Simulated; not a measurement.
Reactions of C₃H₇BSi, SMILES `[SiH3]CC1=CB1`.

Gas-phase electronic energies from the program, PBE0-D4/def2-TZVP geometries. CCSD(T)/CBS adds triple-zeta CCSD(T) − MP2 to the extrapolated MP2 energy (def2 sets, frozen cores). This one scheme is used for every species. DFT in def2-TZVPP. B3LYP here is the variant with VWN-RPA as its local correlation; programs differ in this. Elements past krypton have def2 core potentials. For In outer-core shells are correlated without core-valence functions, which leaves a few kJ/mol of doubt a bond. Each species was taken in one conformer, which may not be the lowest.

```tsv
reaction	B3LYP-D4 (kJ/mol)	ωB97M-V (kJ/mol)	PBE-D4 (kJ/mol)	CCSD(T)/CBS(def2) (kJ/mol)
`[SiH3]CC1=CB1` → `BC([SiH3])C#C`	81	89	95	75
`[SiH3]CC1=CB1` + `CBN` → `CBNC[SiH3]` + `B1C=C1`	68	68	70	68
`[SiH3]CC1=CB1` + H₂ → `CC1=CB1` + SiH₄	-23	-21	-17	-20
`[SiH3]CC1=CB1` + `O[SiH](S)Cl` → `[SiH3]O[SiH](S)Cl` + `CC1=CB1`	-105	-100	-86	-102
`[SiH3]CC1=CB1` + `B[SiH2]CS` → `B[SiH2]CS[SiH3]` + `CC1=CB1`	-55	-53	-56	-54
`[SiH3]CC1=CB1` + `[NH2][In]([OH])[SH]` → `[NH2][In]([SH])[O][SiH3]` + `CC1=CB1`	-106	-105	-89	-107
`[SiH3]CC1=CB1` + CH₃NH₂ → `CNC1=CB1` + `C[SiH3]`	-36	-31	-42	-25
`[SiH3]CC1=CB1` → `CC1=CB1` + `[SiH2]`	231	232	240	236
`[SiH3]CC1=CB1` + H₂O → `OCC1=CB1` + SiH₄	82	84	84	93
`[SiH3]CC1=CB1` + `OCS` → `OCSC[SiH3]` + `B1C=C1`	17	15	16	14
```

Largest T1 diagnostic: 0.015, for `[NH2][In]([OH])[SH]`.

Wall times of runs on species here (2 to 15 atoms): PBE-D4/def2-TZVPP single point (22 runs), 0.1 to 10 s each; PBE0-D4/def2-TZVP vibrational analysis (18 runs), 0.15 s to 3.8 min each. They ran on 2 to 4 threads of various AMD EPYC, Arm Neoverse and Intel Xeon processors (where recorded). Some hosts were shared with other jobs. The program was a development build.
